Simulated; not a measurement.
CH5BO2S (`BSC(O)O`), charge 0, multiplicity 1.

Give a relaxed structure at PBE0-D4/def2-TZVP. (Best estimate.)

Computed: 
Z-matrix (Å, degrees):
```
C
S 1 1.873
O 1 1.364 2 112.1
O 1 1.388 2 109.4 3 120.4
H 1 1.094 2 105.7 3 -117.1
B 2 1.753 1 103.2 3 120.6
H 3 0.965 1 108.1 2 76.0
H 4 0.962 1 109.2 2 47.1
H 6 1.195 2 120.4 1 -0.0
H 6 1.191 2 117.0 1 179.6
```
This is one stationary point; other conformers may exist.

Wall time of a run on this molecule (10 atoms): PBE0-D4/def2-TZVP relaxation, 33 s. It ran on 4 threads of Arm Neoverse V1. The host was shared, so the time is rough. The program was a development build.
